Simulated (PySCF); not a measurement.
Cl3Sb, charge -1, doublet, at a GFN2-xTB geometry (a state made from the parent by changing its charge; the spin is typed, not shown lowest) (all electrons, no relativity); PBE/3-21G (PySCF).

A correct input:

Here is a job for PySCF.
```python
from pyscf import gto, scf, dft

mol = gto.M(
    atom='''
Sb   -0.00854345   -0.39662549    0.03006418
Cl   -2.64892774   -0.33781226    0.04450074
Cl    0.04268112    1.98144961   -0.15019373
Cl    2.63187698   -0.45376087    0.01550045
''',
    basis='3-21g',
    charge=-1,
    spin=1,
    verbose=5,
)

mf = dft.UKS(mol)
mf.xc = 'pbe'
mf.kernel()
```

It converges to -7661.26996 Eh.

Edit:
```diff
-Cl    0.04268112    1.98144961   -0.15019373
+Cl    0.04268112    1.98144961
```

Problem. What happens when this is run?

Solution. The z coordinate of atom 3 was lost. The program stops before any SCF cycle: `ValueError: Coordinates error in Cl    0.04268112    1.98144961`.

Edit:
```diff
 ''',
-    basis='3-21g',
+    basis='3-2g',
     charge=-1,
```

Problem. What does the program do after this edit?

Solution. The basis name is misspelt as 3-2g. The program stops before any SCF cycle: `pyscf.lib.exceptions.BasisNotFoundError: 3-2g`.

Edit:
```diff
-Cl    0.04268112    1.98144961   -0.15019373
+Cl    0,04268112    1.98144961   -0.15019373
```

Problem. Predict the outcome of the edited job.

Solution. A coordinate of atom 3 has a decimal comma. PySCF takes the comma as a separator and, with no input error, places that Cl at (0, 4268112, 1.98) Å, far from the remaining SbCl2. On this geometry the run doesn't converge: `SCF not converged.`.

Edit:
```diff
     atom='''
-Sb   -0.00854345   -0.39662549    0.03006418
-Cl   -2.64892774   -0.33781226    0.04450074
-Cl    0.04268112    1.98144961   -0.15019373
-Cl    2.63187698   -0.45376087    0.01550045
+Sb   -0.01614478   -0.74951355    0.05681307
+Cl   -5.00574795   -0.63837265    0.08409421
+Cl    0.08065563    3.74439709   -0.28382502
+Cl    4.97352669   -0.85748377    0.02929161
 ''',
```

Problem. Predict the outcome of the edited job.

Solution. Coordinates in bohr were typed where the program reads ångström. The run doesn't converge: `SCF not converged.`.
